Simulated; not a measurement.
Species: P3+. Configuration: [He] 2s1 2p6 3s2 3d1 (not the ground configuration). Method: non-relativistic Kohn-Sham, BLYP, spin-unpolarised, spherical densities, point nucleus; computed with a radial shooting solver on a logarithmic mesh with Libxc functionals.

Radial electron density D(r) = 4 pi r^2 rho(r):

```
   r/bohr * D(r) (the largest magnitude, 16.8, reaches the edge; | marks zero)
 0.009362 |     *
  0.01064 |      *
  0.01209 |        *
  0.01374 |          *
  0.01562 |            *
  0.01775 |               *
  0.02034 |                   *
  0.02312 |                       *
  0.02628 |                           *
  0.02986 |                               *
  0.03394 |                                    *
  0.03858 |                                        *
  0.04384 |                                             *
  0.04983 |                                                 *
  0.05664 |                                                    *
  0.06489 |                                                      *
  0.07375 |                                                      *
  0.08382 |                                                     *
  0.09526 |                                                  *
   0.1083 |                                               *
   0.1231 |                                           *
   0.1399 |                                       *
    0.159 |                                    *
   0.1807 |                                   *
    0.207 |                                    *
   0.2352 |                                       *
   0.2674 |                                          *
   0.3039 |                                             *
   0.3454 |                                               *
   0.3925 |                                              *
   0.4461 |                                          *
   0.5071 |                                    *
   0.5763 |                             *
   0.6603 |                     *
   0.7504 |              *
   0.8529 |          *
   0.9694 |       *
    1.102 |       *
    1.252 |      *
    1.423 |      *
    1.617 |      *
    1.838 |    *
    2.106 |   *
    2.394 | *
    2.721 |*
    3.092 |*
    3.514 *
    3.994 *
     4.54 *
     5.16 *
    5.864 *
    6.719 *
```

D(r) has 2 maxima, at r = 0.0714, 0.354 bohr, and minima at 0.182 bohr, inside which lie 2.22 electrons.

Cost: the run behind this took 0.09 s of wall time on one thread (processor not recorded).
